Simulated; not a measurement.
Reactions of `[CH3][AlH][O][SiH](F)F`.

Calculated with an electronic-structure code (gas phase, PBE0-D4/def2-TZVP geometries, no zero-point term in ΔE). CCSD(T)/CBS adds triple-zeta CCSD(T) − MP2 to the extrapolated MP2 energy (def2 sets, frozen cores). This one scheme is used for every species. DFT in def2-TZVPP. B3LYP here is the variant with VWN-RPA as its local correlation; programs differ in this. For Br, Ge outer-core shells are correlated without core-valence functions, which leaves a few kJ/mol of doubt a bond. Scalar relativity is left out up to krypton. Each species was taken in one conformer, which may not be the lowest.

```
                                                                                       reaction  B2PLYP (eV)  B3LYP-D4 (eV)  r2SCAN-D4 (eV)  ωB97X-V (eV)
         `[CH3][AlH][O][SiH](F)F` + `N[SiH](Cl)Cl` → `F[SiH](F)N[SiH](Cl)Cl` + `[CH3][AlH][OH]`         0.79           0.74            0.74          0.74
      `[CH3][AlH][O][SiH](F)F` + `C[SiH2]OC(C)=O` → `CC(=O)O[SiH](F)F` + `[CH3][AlH][O][SiH2]C`         0.25           0.24            0.23          0.24
                              `[CH3][AlH][O][SiH](F)F` + HCl → `F[SiH](F)Cl` + `[CH3][AlH][OH]`         0.50           0.51            0.45          0.47
                 `[CH3][AlH][O][SiH](F)F` + `[SH][GeH3]` → `[CH3][AlH][S][GeH3]` + `O[SiH](F)F`         0.52           0.50            0.42          0.46
                            `[CH3][AlH][O][SiH](F)F` + `FCS` → `[CH3][AlH][S]CF` + `O[SiH](F)F`         0.63           0.62            0.56          0.59
                               `[CH3][AlH][O][SiH](F)F` + H₂S → `F[SiH](F)S` + `[CH3][AlH][OH]`         0.96           0.95            0.89          0.91
                              `[CH3][AlH][O][SiH](F)F` + BH₃ → `[BH2][AlH][CH3]` + `O[SiH](F)F`         2.14           2.12            2.06          2.06
                  `[CH3][AlH][O][SiH](F)F` + `CC(=O)Br` → `[CH3][AlH][Br]` + `CC(=O)O[SiH](F)F`        -0.10          -0.08           -0.14         -0.27
   `[CH3][AlH][O][SiH](F)F` + `CC(=O)N[SiH2]Cl` → `[CH3][AlH][NH][SiH2]Cl` + `CC(=O)O[SiH](F)F`         0.89           0.89            0.87          0.86
`[CH3][AlH][O][SiH](F)F` + `CN([SiH3])[SiH2]O` → `CN([SiH2]O)[SiH](F)F` + `[CH3][AlH][O][SiH3]`         0.10           0.10            0.10          0.09
```

**Question.** Give the CCSD(T)/CBS values in the same order. (An estimate is asked.)

**Answer.** The calculation gave: 0.74, 0.25, 0.51, 0.43, 0.58, 0.95, 2.09, -0.17, 0.88, 0.11 eV.

Largest T1 diagnostic: 0.014, for `CC(=O)O[SiH](F)F`.

Wall times of runs on species here (2 to 14 atoms): PBE0-D4/def2-TZVPP single point (25 runs), 0.2 to 10 s each on 2 to 4 threads, plus one NVIDIA H100 GPU for 6 of the runs; r2SCAN-D4/def2-TZVPP single point (25 runs), 0.45 to 10 s each on 2 to 4 threads, plus one NVIDIA H100 GPU for 6 of the runs; CCSD(T)/def2-TZVPP single point (25 runs), 0.25 s to 4.2 min each on 2 to 4 threads, plus one NVIDIA H100 GPU for 8 of the runs; PBE0-D4/def2-TZVP vibrational analysis (16 runs), 1.5 s to 3.6 min each on 2 to 4 threads, plus one NVIDIA H100 GPU for one of the runs. They ran on various AMD EPYC, Arm Neoverse and Intel Xeon processors (where recorded). Some hosts and some GPUs were shared with other jobs. The program was a development build.
